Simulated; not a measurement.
The structure below was handed to an optimiser as a first guess. SiF2Cl2, start shape: tetrahedral.

```xyz
5

Si     0.0842     0.0000     0.0595
F      0.0842     0.0000     1.7260
F      1.6553     0.0000    -0.4960
Cl    -0.9118     1.7251    -0.6448
Cl    -0.9118    -1.7251    -0.6448
```
Charge 0, spin multiplicity 1.

Q: Does this structure survive relaxation with PBE/def2-TZVP, restricted, and what comes out?

A: After 7 energy evaluations the energy has fallen by 8.03 kcal/mol and the intended bonds are there, in a shape that is tetrahedral. The end point (C2v): minimum.

Final distances Si1–F2 1.590 Å, Si1–F3 1.590 Å, Si1–Cl4 2.024 Å, Si1–Cl5 2.024 Å; angles at Si1 108, 109, 109, 109, 109, 112°.

Bonds are judged by distance (1.2 times the sum of covalent radii, 1.32 for bridging hydrogen, 1.5 where pieces are held stiffly; atoms across a flat four-ring of two O, N, S or halogen bridges, and doubly bridged s-block atoms, are not joined).

The first relaxation and Hessian took roughly 60 core-seconds.
